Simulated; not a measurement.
Program: an electronic-structure code.

Input:

```yaml
crystal:
  lattice:
    - [0.0, 5.43, 5.43]
    - [5.43, 0.0, 5.43]
    - [5.43, 5.43, 0.0]
  atoms:
    - { symbol: Si, position: [4.081e-05, -1.34e-05, 5.16e-06] }
    - { symbol: Si, position: [0.12429778, 0.12476498, 0.12482836] }
    - { symbol: Si, position: [0.00250209, 0.00350234, 0.49707857] }
    - { symbol: Si, position: [0.12444119, 0.12477182, 0.62613956] }
    - { symbol: Si, position: [0.00245597, 0.49703045, 0.00359399] }
    - { symbol: Si, position: [0.12441067, 0.62612282, 0.12482691] }
    - { symbol: Si, position: [0.00268084, 0.49698366, 0.49703418] }
    - { symbol: Si, position: [0.13016371, 0.62330282, 0.623372] }
    - { symbol: Si, position: [0.49658816, 0.00330027, 0.00343751] }
    - { symbol: Si, position: [0.62619778, 0.12465201, 0.12473963] }
    - { symbol: Si, position: [0.49676223, 0.00330155, 0.49701392] }
    - { symbol: Si, position: [0.62232322, 0.13194116, 0.62308068] }
    - { symbol: Si, position: [0.4967282, 0.49692749, 0.00343043] }
    - { symbol: Si, position: [0.62227493, 0.62296811, 0.13211073] }
    - { symbol: Si, position: [0.49879646, 0.50052525, 0.50068844] }
    - { symbol: Si, position: [0.62252511, 0.62299044, 0.6230955] }
    - { symbol: Si, position: [0.74882298, 0.75051184, 0.75067333] }
basis:
  ecutwfc: 420.0
kpoints:
  mp_grid: { grid: [2, 2, 2] }
hamiltonian:
  xc: pbe
  pseudopotentials: { kind: paw, paw: { folder: soft_1 } }
scf:
  occupations: { method: gaussian, width: 0.05 }
  lower_state_search: "off"
  max_iter: 80
neb:
  images: 3
  f_tol: 0.05
  max_iterations: 8
  order_check: false
  spring: 50.0
  optimiser: fire
  final_atoms:
    - { symbol: Si, position_ang: [-0.00660328, 0.00266457, 0.00263898] }
    - { symbol: Si, position_ang: [0.12150631, 0.12872631, 0.12870575] }
    - { symbol: Si, position_ang: [0.00038724, -0.00123715, 0.50118995] }
    - { symbol: Si, position_ang: [0.1220451, 0.1280467, 0.62247827] }
    - { symbol: Si, position_ang: [0.00033505, 0.50123341, -0.0012339] }
    - { symbol: Si, position_ang: [0.1220055, 0.62252134, 0.12803363] }
    - { symbol: Si, position_ang: [0.00038985, 0.50059228, 0.50055234] }
    - { symbol: Si, position_ang: [0.12499156, 0.62516546, 0.62515488] }
    - { symbol: Si, position_ang: [0.50176184, 0.0027109, 0.00260577] }
    - { symbol: Si, position_ang: [0.62475998, 0.12554356, 0.12538329] }
    - { symbol: Si, position_ang: [0.50217148, 0.00216914, 0.49401828] }
    - { symbol: Si, position_ang: [0.6279968, 0.1282321, 0.62233686] }
    - { symbol: Si, position_ang: [0.50210247, 0.49417778, 0.0020771] }
    - { symbol: Si, position_ang: [0.62794172, 0.62244685, 0.12815605] }
    - { symbol: Si, position_ang: [0.49867826, 0.50078036, 0.50068436] }
    - { symbol: Si, position_ang: [0.62804439, 0.62218335, 0.6221024] }
    - { symbol: Si, position_ang: [0.37484045, 0.8756322, 0.8754777] }
```

Command:

```bash
$ dft run input.yaml --threads 1 --pin off --max-ram 3072MiB --backend cpu --events-out ev --progress --plain --runs-dir out
```

Q: Does this input run?

A: The input was rejected before any iteration.

```
Error: 17 input errors — fix all and re-run
  1. invalid value for `neb.final_atoms`: atom 0 takes position alone, and under basis.gaussian position_ang alone
  2. invalid value for `neb.final_atoms`: atom 1 takes position alone, and under basis.gaussian position_ang alone
  3. invalid value for `neb.final_atoms`: atom 2 takes position alone, and under basis.gaussian position_ang alone
  4. invalid value for `neb.final_atoms`: atom 3 takes position alone, and under basis.gaussian position_ang alone
  5. invalid value for `neb.final_atoms`: atom 4 takes position alone, and under basis.gaussian position_ang alone
  6. invalid value for `neb.final_atoms`: atom 5 takes position alone, and under basis.gaussian position_ang alone
  7. invalid value for `neb.final_atoms`: atom 6 takes position alone, and under basis.gaussian position_ang alone
[...]
 15. invalid value for `neb.final_atoms`: atom 14 takes position alone, and under basis.gaussian position_ang alone
 16. invalid value for `neb.final_atoms`: atom 15 takes position alone, and under basis.gaussian position_ang alone
 17. invalid value for `neb.final_atoms`: atom 16 takes position alone, and under basis.gaussian position_ang alone
```

Cost: the PBE path search behind this (17 atoms in its input) lasted 0.02 s of wall time on one thread of Arm Neoverse V2. The host was shared with other jobs. The program was a development build.
